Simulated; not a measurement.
```yaml
crystal:
  periodic: [false, false, false]
  atoms:
    - {symbol: C, position_ang: [2.019199, -0.379292, 2.140849]}
    - {symbol: O, position_ang: [1.766378, -0.444029, 0.757592]}
    - {symbol: In, position_ang: [0.000813, -0.000025, 0.000615]}
    - {symbol: O, position_ang: [-0.294957, -0.111330, -1.945550]}
    - {symbol: C, position_ang: [0.725814, -0.504753, -2.831364]}
    - {symbol: O, position_ang: [-1.470003, 0.557892, 1.189326]}
    - {symbol: C, position_ang: [-2.745234, 0.883925, 0.690368]}
    - {symbol: H, position_ang: [1.391601, -1.069062, 2.719184]}
    - {symbol: H, position_ang: [3.064316, -0.660792, 2.306805]}
    - {symbol: H, position_ang: [1.875171, 0.627747, 2.552193]}
    - {symbol: H, position_ang: [1.087048, -1.522515, -2.637047]}
    - {symbol: H, position_ang: [0.318006, -0.484152, -3.847369]}
    - {symbol: H, position_ang: [1.592539, 0.167706, -2.805692]}
    - {symbol: H, position_ang: [-2.724760, 1.732845, -0.004617]}
    - {symbol: H, position_ang: [-3.227104, 0.042923, 0.175926]}
    - {symbol: H, position_ang: [-3.378825, 1.162904, 1.538760]}
basis:
  gaussian: {orbitals: def2-TZVP}
hamiltonian: {xc: {name: wB97M-V}, dispersion: rvv10}
output: {forces: true}
```

```sh
$ dft run in.yaml --threads 2 --pin off --events-out ev --progress --plain --max-ram 20480MiB --backend cuda --devices 0, --max-vram 18GiB
```

Question: How does the program answer? (An estimate is asked.)

Answer: The calculation gave: The program refused the input.
```
Error: invalid value for `hamiltonian.dispersion`: this functional's text states its nonlocal part
```
